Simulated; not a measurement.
`C[CH2][In-]([CH2]C)([CH2]C)[O+](C)C`, relaxed with RKS PBE0-D4/def2-TZVP in the Gaussian-basis code of the program from a GFN2-xTB geometry. The force threshold is 0.005 eV/Å; the program also tests the step.

Total charge 0; spin multiplicity 1. In takes the def2 core potential.

Start:

```xyz
31

C    -1.576   -0.063   -3.267
C    -1.415   -0.794   -1.938
In    0.212    0.185   -0.678
C     2.315   -0.705   -0.599
C     3.292    0.202    0.138
C    -0.146    2.297    0.083
C    -1.599    2.480    0.503
O    -0.537   -0.940    1.501
C    -0.874   -2.307    1.472
C     0.193   -0.578    2.650
H    -0.652   -0.108   -3.846
H    -1.818    0.988   -3.101
H    -2.375   -0.504   -3.870
H    -2.358   -0.766   -1.385
H    -1.170   -1.844   -2.122
H     2.271   -1.687   -0.117
H     2.660   -0.868   -1.623
H     3.350    1.177   -0.349
H     2.975    0.362    1.171
H     4.298   -0.226    0.157
H     0.524    2.512    0.920
H     0.102    3.004   -0.714
H    -2.267    2.281   -0.336
H    -1.789    3.499    0.852
H    -1.858    1.790    1.307
H    -1.539   -2.558    2.307
H     0.021   -2.937    1.523
H    -1.387   -2.479    0.527
H     1.121   -1.156    2.728
H     0.430    0.479    2.545
H    -0.406   -0.736    3.555
```

| step | energy (eV) | largest force (eV/Å) | largest move (Å) |
| --- | --- | --- | --- |
| 1 | -15850.4679 | 0.669 | 0.000 |
| 2 | -15850.6111 | 0.357 | 0.195 |
| 3 | -15850.6432 | 0.102 | 0.069 |
| 4 | -15850.6456 | 0.055 | 0.023 |
| 5 (rejected) | -15850.6449 | 0.175 | 0.029 |
| 6 | -15850.6463 | 0.010 | 0.014 |
| 7 | -15850.6467 | 0.019 | 0.023 |
| 8 | -15850.6471 | 0.023 | 0.034 |
| 9 | -15850.6473 | 0.016 | 0.034 |
| 10 (rejected) | -15850.6473 | 0.030 | 0.043 |
| 11 | -15850.6476 | 0.005 | 0.021 |
| 12 | -15850.6477 | 0.033 | 0.064 |
| 13 | -15850.6479 | 0.023 | 0.021 |
| 14 | -15850.6480 | 0.016 | 0.009 |
| 15 | -15850.6482 | 0.011 | 0.029 |
| 16 | -15850.6483 | 0.023 | 0.049 |
| 17 | -15850.6483 | 0.017 | 0.003 |
| 18 | -15850.6483 | 0.009 | 0.008 |
| 19 | -15850.6484 | 0.005 | 0.017 |
| 20 | -15850.6484 | 0.006 | 0.013 |
| 21 | -15850.6484 | 0.005 | 0.011 |
| 22 | -15850.6484 | 0.004 | 0.011 |
| 23 | -15850.6484 | 0.003 | 0.013 |

End:

```xyz
31

C    -1.695    0.011   -3.138
C    -1.328   -0.793   -1.895
In    0.249    0.137   -0.700
C     2.264   -0.705   -0.599
C     3.249    0.090    0.250
C    -0.108    2.179   -0.008
C    -1.542    2.427    0.446
O    -0.511   -0.886    1.402
C    -0.715   -2.283    1.385
C     0.078   -0.435    2.603
H    -0.849    0.105   -3.827
H    -2.010    1.028   -2.885
H    -2.514   -0.446   -3.705
H    -2.205   -0.894   -1.246
H    -1.029   -1.808   -2.176
H     2.177   -1.733   -0.229
H     2.637   -0.798   -1.624
H     3.370    1.111   -0.122
H     2.916    0.177    1.289
H     4.247   -0.365    0.274
H     0.601    2.418    0.792
H     0.148    2.854   -0.832
H    -2.257    2.238   -0.361
H    -1.705    3.457    0.785
H    -1.829    1.769    1.272
H    -1.379   -2.580    2.204
H     0.236   -2.819    1.478
H    -1.181   -2.533    0.433
H     1.058   -0.901    2.757
H     0.198    0.644    2.522
H    -0.570   -0.668    3.455
```

It took 30 s on 11 threads of an AMD EPYC 7R13 on a shared host and a whole NVIDIA H100 80 GB, with 1.2 GiB of host memory at the peak.
